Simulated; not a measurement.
Results of a calculation; reference values are marked as such.
Fe2+, configuration [Ne] 3s1.75 3p6 3d6 4d0.25 (fractional occupations, a model configuration). Level of theory: scalar-relativistic Kohn-Sham, PBE, spin-unpolarised, spherical densities, finite nucleus; Fermi nuclear charge, rms radius 3.7377 fm (a radial shooting solver on a logarithmic mesh with Libxc functionals).

Normalised radial functions P(r) = r R(r), r in bohr:

| r | 2p |
|---|---|
| 0.002223 | 0.0030 |
| 0.002941 | 0.0050 |
| 0.003923 | 0.0086 |
| 0.00519 | 0.0146 |
| 0.006922 | 0.0249 |
| 0.009233 | 0.0425 |
| 0.01222 | 0.0708 |
| 0.01629 | 0.1183 |
| 0.02156 | 0.1922 |
| 0.02875 | 0.3100 |
| 0.03804 | 0.4802 |
| 0.05074 | 0.7262 |
| 0.06714 | 1.0365 |
| 0.08955 | 1.4048 |
| 0.1194 | 1.7567 |
| 0.158 | 1.9771 |
| 0.2108 | 1.9588 |
| 0.2789 | 1.6514 |
| 0.3719 | 1.1211 |
| 0.4921 | 0.5933 |
| 0.6564 | 0.2196 |
| 0.8685 | 0.0548 |
| 1.158 | 0.0075 |
| 1.545 | 0.0005 |
| 2.044 | 0.0000 |
| 2.726 | 0.0000 |
| 3.607 | 0.0000 |
| 4.811 | 0.0000 |
| 6.366 | 0.0000 |
| 8.491 | 0.0000 |
| 11.23 | 0.0000 |
| 14.98 | 0.0000 |

2p: eigenvalue -720.33 eV, 0 radial nodes, <r> = 0.235 bohr, 90 % of the charge inside 0.386 bohr.

Time and hardware: the run behind this took 0.08 s (wall time) on one thread (processor not recorded).
